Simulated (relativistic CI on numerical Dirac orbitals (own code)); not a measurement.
**Ds⁶⁵⁺: sensitivity of the levels to the model**

Base calculation: Dirac-Coulomb-Breit CI, orbitals from a KLI potential per configuration, model QED, unscaled Slater integrals.

Configuration list (outside the closed core [Ar] 3d10): 4s2.4p6.4d9, 4s2.4p6.4d8.4f, 4s2.4p5.4d10, 4s2.4p5.4d9.4f, 4s.4p6.4d10, 4s.4p6.4d9.4f, 4s2.4p6.4d8.5s, 4s2.4p6.4d7.4f.5s, 4s2.4p6.4d8.5p, 4s2.4p6.4d8.5d, 4s2.4p5.4d9.5s, 4s2.4p6.4d7.5s2, 4s2.4p6.4d6.4f.5s2, 4s2.4p5.4d7.4f.5s2, 4s.4p6.4d7.4f.5s2. Double excitations out of closed p, d and f shells are left out; levels of such configurations are missing from the list, as are those of other unlisted configurations, and high levels can miss mixing partners.

Variants: (1) P86 correlation estimate; (2) configuration mixing switched off; (3) one mean potential for all configurations. Shifts of the energy above 4s2.4p6.4d9 2D_5/2, in eV, for the lowest level and the first level of each name with at least 55 % of one term (blank where a level changes its place among those of its configuration and J or its character, or is not in the variant):

| Level | Base | Δ(1) | Δ(2) | Δ(3) |
| --- | --- | --- | --- | --- |
| 4s2.4p6.4d9 2D_5/2 | 0.000 | 0.000 | 0.000 | 0.000 |
| 4s2.4p6.4d9 2D_3/2 | 138.341 | -0.002 | -0.467 | +0.002 |
| 4s2.4p6.4d8.4f 4I°_15/2 | 411.905 | +2.543 | -2.104 | -0.350 |
| 4s2.4p6.4d8.4f 4H°_13/2 | 416.167 | +2.543 | -2.050 | -0.348 |
| 4s2.4p5.4d10 2P°_3/2 | 474.458 | +1.006 | +13.970 | -0.359 |
| 4s2.4p6.4d8.4f 4F°_3/2 | 500.206 | +2.528 | -2.362 | -0.355 |
| 4s2.4p6.4d8.4f 4I°_11/2 | 508.145 | +2.543 | -2.099 | -0.354 |
| 4s2.4p6.4d8.4f 2K°_13/2 | 512.130 | +2.543 | -2.103 | -0.354 |
| 4s2.4p6.4d8.4f 2I°_11/2 | 527.430 | +2.543 | -2.095 | -0.349 |
| 4s2.4p6.4d8.4f 4I°_13/2 | 550.126 | +2.543 | -2.091 | -0.363 |
| 4s2.4p6.4d8.4f 2K°_15/2 | 554.493 | +2.543 | -2.104 | -0.364 |

At this charge energies of transitions that change n are usually good to better than 1 %, and those within a shell (Δn = 0) to a few per cent.

Ionisation energy from the two ground configurations alone: base 4678.69 eV; P86 correlation estimate 4681.15 eV. The NIST ASD value (theoretical) is 4680 eV.

LS names give the leading component of a level, which can be under half, so a name can repeat, a term be missing and a line seem to break the LS rules.

Time and hardware: 4 timed runs behind this took 1.4 to 1.8 s of wall time each, on one thread of Arm Neoverse V2. The hosts were shared with other jobs, which can slow a run.
